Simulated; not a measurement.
Consider the substitution at a C–B bond: `C#CB[SiH2]C` + `C[SeH]` → `C#C[Se]C` + `B[SiH2]C`.

Program: an electronic-structure code. Geometries: PBE0-D4/def2-TZVP. ΔE: electronic, gas phase. CCSD(T)/CBS adds triple-zeta CCSD(T) − MP2 to the extrapolated MP2 energy (def2 sets, frozen cores). Functionals use def2-TZVPP. B3LYP here is the variant with VWN-RPA as its local correlation; programs differ in this. For Se outer-core shells are correlated without core-valence functions, which leaves a few kJ/mol of doubt a bond. Scalar relativity is left out up to krypton. One conformer a species, not always the lowest.

```
             level  ΔE (kJ/mol)  difference from CCSD(T)/CBS
            PBE-D4         99.1                          5.1
         r2SCAN-D4        101.9                          7.9
           PBE0-D4         98.0                          4.0
          B3LYP-D4         99.3                          5.3
           ωB97X-V         92.5                         -1.5
           ωB97M-V         96.6                          2.6
            B2PLYP         95.6                          1.6
               PBE         99.0                          5.0
            r2SCAN        101.5                          7.5
              PBE0         97.7                          3.7
             B3LYP         99.4                          5.4
     HF/def2-TZVPP         95.3                          1.3
    MP2/def2-TZVPP         87.1                         -6.9
SCS-MP2/def2-TZVPP         85.7                         -8.3
   CCSD/def2-TZVPP         91.5                         -2.5
CCSD(T)/def2-TZVPP         91.5                         -2.5
     HF/def2-QZVPP         95.3                          1.3
    MP2/def2-QZVPP         88.6                         -5.4
SCS-MP2/def2-QZVPP         87.2                         -6.8
      HF/CBS(def2)         95.3                          1.3
     MP2/CBS(def2)         89.6                         -4.4
    CCSD/CBS(def2)         94.0                          0.0
       CCSD(T)/CBS         94.0                            0
```

Largest T1 diagnostic among the species: 0.014.

In def2-TZVPP, CCSD(T) changes the Hartree–Fock value by −3.8 kJ/mol (the triples alone add +0.0 kJ/mol) and MP2 changes it by −8.1 kJ/mol.

CCSD(T)/CBS has its own doubt, a few kJ/mol and more with outer-core shells, so smaller differences from it don't rank the levels.

Wall-clock times of runs on species here (6 to 12 atoms): PBE-D4/def2-TZVPP single point (4 runs), 1.6 to 2.9 s each on 2 to 4 threads; B3LYP-D4/def2-TZVPP single point (4 runs), 2 to 5.5 s each on 2 to 4 threads; wB97X-V/def2-TZVPP single point (4 runs), 5 to 9.5 s each on 2 to 4 threads; wB97M-V/def2-TZVPP single point (4 runs), 7 to 14 s each on 2 to 4 threads; PBE0-D4/def2-TZVP relaxation (4 runs), 9.5 to 42 s each on 2 to 4 threads; PBE0-D4/def2-TZVP vibrational analysis (3 runs), 43 s to 2.3 min each on 2 threads. They ran on various AMD EPYC and Arm Neoverse processors (where recorded). Some hosts were shared, so the times are rough. The program was a development build.
